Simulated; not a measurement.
Single points on cis-MoCpCl(PEt3)(CO)2 (C13H20ClMoO2P).

```yaml
crystal:
  periodic: [false, false, false]
  atoms:
    - {symbol: C, position_ang: [0.701208, -0.596436, 2.660666]}
    - {symbol: C, position_ang: [1.443541, -1.796469, 2.471140]}
    - {symbol: C, position_ang: [0.536121, -2.900749, 2.448260]}
    - {symbol: C, position_ang: [-0.792434, -2.382762, 2.649188]}
    - {symbol: C, position_ang: [-0.690346, -0.950925, 2.766755]}
    - {symbol: C, position_ang: [0.244864, 0.557953, -2.363105]}
    - {symbol: C, position_ang: [-0.819026, -0.269648, -3.082587]}
    - {symbol: C, position_ang: [-1.492479, 1.696005, -0.283510]}
    - {symbol: C, position_ang: [-1.485096, 3.095245, -0.902136]}
    - {symbol: C, position_ang: [1.354052, 1.801622, 0.039550]}
    - {symbol: C, position_ang: [2.784591, 1.274178, 0.120184]}
    - {symbol: C, position_ang: [-1.968649, -1.342978, 0.086433]}
    - {symbol: C, position_ang: [-0.542526, -3.159334, -0.453262]}
    - {symbol: Cl, position_ang: [1.944846, -1.816338, -0.773105]}
    - {symbol: Mo, position_ang: [-0.120250, -1.581998, 0.635528]}
    - {symbol: O, position_ang: [-3.101438, -1.247234, -0.221373]}
    - {symbol: O, position_ang: [-0.815173, -4.120803, -1.058688]}
    - {symbol: P, position_ang: [0.017323, 0.627779, -0.525475]}
    - {symbol: H, position_ang: [1.120693, 0.413226, 2.740548]}
    - {symbol: H, position_ang: [2.523550, -1.860941, 2.293201]}
    - {symbol: H, position_ang: [0.812127, -3.955170, 2.329024]}
    - {symbol: H, position_ang: [-1.709603, -2.975866, 2.745863]}
    - {symbol: H, position_ang: [-1.517958, -0.261619, 2.973639]}
    - {symbol: H, position_ang: [0.282653, 1.604508, -2.735767]}
    - {symbol: H, position_ang: [1.247329, 0.106702, -2.506461]}
    - {symbol: H, position_ang: [-1.842241, 0.133116, -2.933915]}
    - {symbol: H, position_ang: [-0.621768, -0.286284, -4.173524]}
    - {symbol: H, position_ang: [-0.809881, -1.315757, -2.717610]}
    - {symbol: H, position_ang: [-1.638902, 1.745164, 0.817663]}
    - {symbol: H, position_ang: [-2.349403, 1.105330, -0.665061]}
    - {symbol: H, position_ang: [-0.696617, 3.746126, -0.473547]}
    - {symbol: H, position_ang: [-1.336278, 3.062612, -2.001020]}
    - {symbol: H, position_ang: [-2.457126, 3.598169, -0.721685]}
    - {symbol: H, position_ang: [1.302276, 2.679425, -0.640138]}
    - {symbol: H, position_ang: [1.011722, 2.163896, 1.033899]}
    - {symbol: H, position_ang: [3.163893, 0.955353, -0.869241]}
    - {symbol: H, position_ang: [3.457411, 2.065837, 0.510214]}
    - {symbol: H, position_ang: [2.859041, 0.389042, 0.779445]}
basis:
  gaussian: {orbitals: def2-SVP, initial_orbitals: start.molden}
correlation: {method: mp2}
scf: {omitted_lower_state_checks: [starts]}
output: {orbitals: {seedname: orbitals}}
```

The file start.molden holds the orbitals of an earlier run on this structure, at another level or in another basis.

```sh
$ dft run in.yaml --threads 2 --pin off --events-out ev --progress --plain --max-ram 22528MiB --backend cuda --devices 0, --max-vram 18GiB
```

It prints (some lines left out):

```
Functional definition: HF
3844 factors; integrals over basis functions are off by at most 1.5e-3 eV
mean field evaluation 1: about -41377.7937 eV, gradient 3.9e1 eV
mean field evaluation 2: about -41380.7001 eV, gradient 2.6e0 eV
mean field evaluation 4: about -41381.4414 eV, gradient 1.3e0 eV
mean field evaluation 8: about -41381.4462 eV, gradient 1.1e-4 eV
mean field -41381.44615503 eV, -1520.7400968458 hartree, gradient 2.8e-6 eV, S^2 0.000000; 0 other end points of the search recorded, 0 dependent functions left out
25 core orbitals not correlated: weight in the atoms' cores, before any rotation towards them, 1.000 or more for the frozen orbitals, at most 0.000 for the correlated occupied ones
reference -41381.44615503 eV, -1520.7400968458 hartree; 55, 55 occupied and 297, 297 virtual orbitals, 3844 factors
second order -78.88734452 eV of doubles, -0.00000000 eV of singles
Total energy: -41460.33349955 eV, -1523.6391532852 hartree
Checks for a lower state left out: starts
```

Hardware: 2 threads of AMD EPYC 7R13 on a shared host and a share (18 GiB) of an NVIDIA H100 80GB HBM3. Wall time 3.8 s, peak host memory 1 GiB.

As the first input, with `hamiltonian: {xc: pbe, dispersion: d4}` and without the key `correlation` (abridged; 3.6 s):

```
Functional definition: PBE
mean field -41522.14608565 eV, -1525.9107239263 hartree, gradient 1.5e-5 eV, S^2 0.000000
Total energy: -41523.79637395 eV, -1525.9713709027 hartree
Checks for a lower state left out: starts
```

First input, but with `gaussian: {orbitals: def2-TZVP, fitting: {mean_field: def2-universal-jkfit}, initial_orbitals: start.molden}`, `hamiltonian: {xc: r2scan, dispersion: d4}` and without the key `correlation` (abridged; 4.9 s):

```
Functional definition: r2SCAN
mean field -41570.67965994 eV, -1527.6942998840 hartree, gradient 1.7e-5 eV, S^2 0.000000
Total energy: -41571.17065706 eV, -1527.7123436956 hartree
Checks for a lower state left out: starts
```

First input, but with `hamiltonian: {xc: pbe0, dispersion: d4}` and without the key `correlation` (abridged; 4.5 s):

```
Functional definition: PBE0
mean field -41524.39449730 eV, -1525.9933515302 hartree, gradient 1.2e-5 eV, S^2 0.000000
Total energy: -41525.84809460 eV, -1526.0467702456 hartree
Checks for a lower state left out: starts
```

Geometry: PBE-D4/def2-SVP.

In the def2 sets Mo takes a core potential; there is no spin–orbit coupling. Correlated methods freeze 25 core orbitals; core or outer-core shells of Mo are correlated, in sets that lack core-valence functions. Single mean-field runs in def2-TZVP are fitted with def2-universal-jkfit.
